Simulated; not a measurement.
All-electron atom: Cl2+ in [He] 2s2 2p5.75 3s2 3p3.25 (fractional occupations, a model configuration).

Calculated with a radial shooting solver on a logarithmic mesh with Libxc functionals: scalar-relativistic Kohn-Sham, HCTH/407, spin-polarised, spherical densities, point nucleus; open shells are filled with parallel spins first.

Energy parts (hartree):
| part | energy |
|---|---|
| total | -458.56102 |
| kinetic | 460.50393 |
| electron-nucleus | -1077.21108 |
| Hartree | 185.54408 |
| exchange-correlation | -27.39795 |

Orbitals (lengths in bohr, moments of r in powers of bohr; <r^-3> diverges for s and p1/2):
| orbital | occ. | eigenvalue (hartree) | <r> | <r^-3> |
|---|---|---|---|---|
| 1s up | 1 | -102.4727 | 0.09105 | - |
| 1s down | 1 | -102.4291 | 0.09101 | - |
| 2s up | 1 | -10.59844 | 0.4405 | - |
| 2s down | 1 | -10.54682 | 0.4405 | - |
| 2p up | 3 | -8.39514 | 0.4015 | 104.8 |
| 2p down | 2.75 | -8.32308 | 0.4020 | 104.2 |
| 3s up | 1 | -1.76590 | 1.410 | - |
| 3s down | 1 | -1.59003 | 1.448 | - |
| 3p up | 3 | -1.26720 | 1.542 | 10.49 |
| 3p down | 0.25 | -1.11014 | 1.637 | 9.559 |
| 3d up | 0 | -0.57291 | 1.991 | 0.6132 |
| 3d down | 0 | -0.48526 | 2.303 | 0.4463 |
| 4s up | 0 | -0.47211 | 3.711 | - |
| 4s down | 0 | -0.46423 | 3.387 | - |

The highest occupied level is 3p down at -30.209 eV. Summed over all electrons, <r^2> = 15.41 bohr^2, which gives a Langevin (diamagnetic) susceptibility term of -12.2 x 10^-6 cm^3/mol. The density falls to 0.001 e/bohr^3 at r = 3.25 bohr.

Timing: the calculation behind this took 0.13 s on one thread (processor not recorded).
